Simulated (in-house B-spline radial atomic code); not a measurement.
The outermost shell (largest non-relativistic mean radius) with and without relativity; Dirac values are averaged over j. Computed with a radial B-spline atomic code at the basis-set limit: non-relativistic Hartree-Fock and Dirac-Hartree-Fock, averages of the configuration (point nuclei without relativity, finite nuclei with it).

For ions that NIST doesn't list, the configuration is carried over from the isoelectronic series.

```csv
ion,configuration,outermost shell,radius non-relativistic (bohr),radius Dirac (bohr),radius change (%),level non-relativistic (eV),level Dirac (eV),spin-orbit splitting (eV)
Ni4+,[Ar] 3d6,3d,0.83078,0.83359,0.33808,-81.276,-80.811,0.29928
Pd4+,[Kr] 4d6,4d,1.2395,1.2478,0.67124,-66.000,-65.234,0.6252
Pt4+,[Xe] 4f14 5d6,5d,1.4077,1.4244,1.1836,-61.156,-59.577,1.7406
Ds4+,[Rn] 5f14 6d5 7s1,7s,2.6781,2.1973,-17.952,-40.076,-50.112,-
```

Timing: 8 timed runs behind this took 0.05 to 2.1 s of wall time each (median 0.62 s), on one thread (processor not recorded).
